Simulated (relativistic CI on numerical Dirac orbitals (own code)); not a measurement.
Electric-dipole lines of Cm75+

These numbers are calculated, not measured: Dirac-Coulomb-Breit CI, separate exchange-only KLI orbitals for each configuration, model QED (radiative potential, 1s self-energy scaled to tabulated hydrogen-like ionisation energies), unscaled Slater integrals (own radial code, finite nucleus).

Configurations in the expansion (outside the closed core [Ne]): 3s2.3p6.3d3, 3s2.3p5.3d4, 3s.3p6.3d4, 3s2.3p6.3d2.4s, 3s2.3p6.3d2.4p, 3s2.3p6.3d2.4d, 3s2.3p5.3d3.4s, 3s2.3p6.3d2.4f, 3s2.3p5.3d3.4p, 3s2.3p6.3d.4s.4p, 3s.3p6.3d3.4s, 3p6.3d5, 3p5.3d6, 3p5.3d5.4s, 3s2.3p6.3d.4s2, 3s2.3p6.4s2.4p, 3s2.3p6.4s2.4d, 3p6.3d4.4s, 3p5.3d4.4s2. Double excitations out of closed p, d and f shells are left out; levels of such configurations are missing from the list, as are those of other unlisted configurations, and high levels can miss mixing partners. These lack a partner that the ground configuration has and come out too high: 3s2.3p5.3d3.4p.

| λ vac (nm) | Lower | Upper | A (s⁻¹) | log gf | S velocity/length |
| --- | --- | --- | --- | --- | --- |
| 0.72235 | 3s2.3p6.3d3 2G_7/2 [5] | 3s2.3p5.3d4 2D°_5/2 [145] | 2.43e+13 | 0.06 | 0.88 |
| 0.72571 | 3s2.3p6.3d3 2H_9/2 [4] | 3s2.3p5.3d4 2F°_7/2 [144] | 3.82e+13 | 0.38 | 0.87 |
| 0.73030 | 3s2.3p6.3d3 2H_11/2 [12] | 3s2.3p5.3d4 2G°_9/2 [166] | 3.25e+13 | 0.41 | 0.87 |
| 0.73340 | 3s2.3p6.3d3 2F_7/2 [15] | 3s2.3p5.3d4 2F°_7/2 [168] | 2.89e+13 | 0.27 | 0.88 |
| 0.73547 | 3s2.3p6.3d3 2D_3/2 [1] | 3s2.3p5.3d4 4D°_1/2 [137] | 5.16e+13 | -0.08 | 0.88 |
| 0.73555 | 3s2.3p6.3d3 2H_11/2 [12] | 3s2.3p5.3d4 2H°_11/2 [162] | 3.64e+13 | 0.55 | 0.88 |
| 0.73892 | 3s2.3p6.3d3 2D_5/2 [7] | 3s2.3p5.3d4 2D°_5/2 [145] | 2.68e+13 | 0.12 | 0.88 |
| 0.74645 | 3s2.3p6.3d3 2G_7/2 [5] | 3s2.3p5.3d4 2G°_7/2 [142] | 1.43e+13 | -0.02 | 0.88 |
| 0.74804 | 3s2.3p6.3d3 2H_9/2 [4] | 3s2.3p5.3d4 2H°_9/2 [140] | 2.01e+13 | 0.23 | 0.88 |
| 0.77925 | 3s2.3p5.3d4 2H°_11/2 [23] | 3s.3p6.3d4 4F_9/2 [173] | 3.10e+13 | 0.45 | 0.95 |
| 1.6986 | 3s2.3p6.3d3 2H_11/2 [12] | 3s2.3p5.3d4 2G°_9/2 [121] | 4.82e+12 | 0.32 | 0.74 |
| 1.6987 | 3s2.3p6.3d3 4F_5/2 [2] | 3s2.3p5.3d4 2D°_5/2 [72] | 2.87e+12 | -0.13 | 0.77 |
| 1.7071 | 3s2.3p6.3d3 2D_3/2 [1] | 3s2.3p5.3d4 2D°_3/2 [32] | 4.87e+12 | -0.07 | 0.77 |
| 1.7140 | 3s2.3p6.3d3 2G_7/2 [5] | 3s2.3p5.3d4 2F°_5/2 [77] | 3.88e+12 | 0.01 | 0.75 |
| 1.7155 | 3s2.3p6.3d3 2H_9/2 [4] | 3s2.3p5.3d4 2H°_9/2 [76] | 4.60e+12 | 0.31 | 0.77 |
| 1.7193 | 3s2.3p6.3d3 2D_5/2 [7] | 3s2.3p5.3d4 2D°_5/2 [83] | 4.69e+12 | 0.10 | 0.77 |
| 1.7217 | 3s2.3p6.3d3 2G_7/2 [5] | 3s2.3p5.3d4 2G°_7/2 [75] | 3.87e+12 | 0.14 | 0.77 |
| 1.7294 | 3s2.3p6.3d3 2D_3/2 [1] | 3s2.3p5.3d4 2F°_5/2 [31] | 4.33e+12 | 0.07 | 0.78 |
| 1.7433 | 3s2.3p6.3d3 4F_9/2 [10] | 3s2.3p5.3d4 2H°_9/2 [109] | 3.63e+12 | 0.22 | 0.77 |
| 1.7539 | 3s2.3p6.3d3 2H_11/2 [12] | 3s2.3p5.3d4 2H°_11/2 [112] | 3.61e+12 | 0.30 | 0.77 |

Terms are leading LS components. Brackets give the number of a level in order of energy, since labels repeat. The list gives strong lines, with weight on those to low levels, among the lowest 200 of 2277 levels, so that lines to higher ones, which can be the strongest, are missing. Levels whose partners in the same complex of configurations lie outside the list can be far off, and so can their lines. Rates are taken at the computed energies, electric ones in the length gauge. A velocity-to-length ratio far from 1 marks an uncertain rate.

At this charge energies of transitions that change n are usually good to better than 1 %, and those within a shell (Δn = 0) to a few per cent.

LS names give the leading component of a level, which can be under half, so a name can repeat, a term be missing and a line seem to break the LS rules.

Run time: the run behind this took 2.1 s on one thread of Arm Neoverse N1. The host was shared, so the time is rough.
